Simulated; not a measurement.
Reactions of C2H8O2Si (`OCC[SiH2]O`).

Computed with an electronic-structure code on PBE0-D4/def2-TZVP structures; ΔE is electronic, products minus reactants. CCSD(T)/CBS is the MP2 limit (def2-TZVPP, def2-QZVPP) plus CCSD(T) − MP2 in def2-TZVPP, frozen cores. This one scheme is used for every species. Functionals use def2-TZVPP. Triplets are unrestricted, without spin–orbit coupling. Elements past krypton have def2 core potentials. For Ge, Te outer-core shells are correlated without core-valence functions, which leaves a few kJ/mol of doubt a bond. Scalar relativity is left out up to krypton. Each species was taken in one conformer, which may not be the lowest.

| reaction | CCSD/CBS(def2) (kJ/mol) | B2PLYP (kJ/mol) | ωB97X-V (kJ/mol) |
| --- | --- | --- | --- |
| `OCC[SiH2]O` + `COC(N)[SiH3]` → `NC([SiH3])[SiH2]O` + `COCCO` | 12 | 14 | 14 |
| `OCC[SiH2]O` + `[SH][GeH3]` → `O[SiH2][S][GeH3]` + ethanol | -66 | -65 | -63 |
| `OCC[SiH2]O` → `COC[SiH2]O` | 77 | 72 | 71 |
| `OCC[SiH2]O` + `CBC` → `CBC[SiH2]O` + ethanol | -10 | -10 | -8 |
| `OCC[SiH2]O` → `CC[SiH](O)O` | -191 | -189 | -182 |
| `OCC[SiH2]O` + H₂Te → `O[SiH2]C[TeH]` + CH₃OH | -1 | 3 | 10 |
| `OCC[SiH2]O` + `F[SiH](Cl)[SiH2][SiH3]` → `OCC[SiH2]Cl` + `O[SiH](F)[SiH2][SiH3]` | -2 | -2 | -1 |
| `OCC[SiH2]O` + `BN` → `BN[SiH2]O` + ethanol | -53 | -53 | -47 |
| `OCC[SiH2]O` → `OCOC[SiH3]` | 218 | 209 | 203 |
| `OCC[SiH2]O` → `[CH2]` (triplet) + `OC[SiH2]O` | 460 | 459 | 481 |

Question: Give the CCSD(T)/CBS values in the same order. (Best estimate.)

Answer: The calculation gave: 13, -66, 77, -10, -189, -3, -1, -51, 217, 471 kJ/mol.

Largest T1 diagnostic: 0.013, for `O[SiH](F)[SiH2][SiH3]`.

Wall-clock times of runs on species here (3 to 14 atoms): PBE0-D4/def2-TZVPP single point (22 runs), 0.25 to 4.9 s each on 2 to 4 threads; CCSD(T)/def2-TZVPP single point (22 runs), 0.75 s to 18 min each on 2 to 4 threads, plus one NVIDIA H100 GPU for one of the runs. They ran on various AMD EPYC, Arm Neoverse and Intel Xeon processors (where recorded). Some hosts and some GPUs were shared, so the times are rough. The program was a development build.
